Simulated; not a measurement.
CH4FNSi, SMILES `FC1N[SiH2]1`. The species carries charge 0 and has multiplicity 1. The geometry is a stationary point of PBE0-D4/def2-TZVP.

```xyz
8

F     1.917    0.400   -0.630
C     0.560    0.557   -0.434
N    -0.225   -0.589   -0.739
Si   -0.379   -0.270    0.929
H     0.268    1.516   -0.864
H    -0.745   -0.717   -1.590
H    -1.614    0.351    1.466
H     0.219   -1.248    1.862
```

What is the dipole moment at PBE/def2-TZVPP? (An estimate is asked.)

Computed: 2.39 D, with components (-2.38, 0.19, 0.08) D in this frame, pointing from negative to positive charge.

And with r2SCAN, B3LYP, ωB97M-V? (Best estimate.)

The program gave: r2SCAN 2.49 D, B3LYP 2.61 D, ωB97M-V 2.63 D.

Give the Mulliken charges with PBE, B3LYP, ωB97M-V in def2-TZVPP. (Estimate.)

The calculation gave: 
```
atom    PBE  B3LYP  ωB97M-V
  F1  -0.19  -0.24    -0.23
  C2   0.09   0.12     0.07
  N3  -0.29  -0.34    -0.31
 Si4   0.27   0.35     0.30
  H5   0.08   0.09     0.10
  H6   0.15   0.14     0.11
  H7  -0.07  -0.07    -0.03
  H8  -0.05  -0.05    -0.02
```

B3LYP here is the variant with VWN-RPA as its local correlation; programs differ in this.

Wall-clock times of runs on this molecule (8 atoms): PBE0-D4/def2-TZVPP single point, 3.7 s; B97M-V/def2-TZVPP single point, 9.5 s; wB97M-V/def2-TZVPP single point, 11 s; PBE0-D4/def2-TZVP relaxation, 71 s; PBE0-D4/def2-TZVP vibrational analysis, 98 s. They ran on 2 threads of Arm Neoverse V1. The hosts were shared, and the program was a development build.
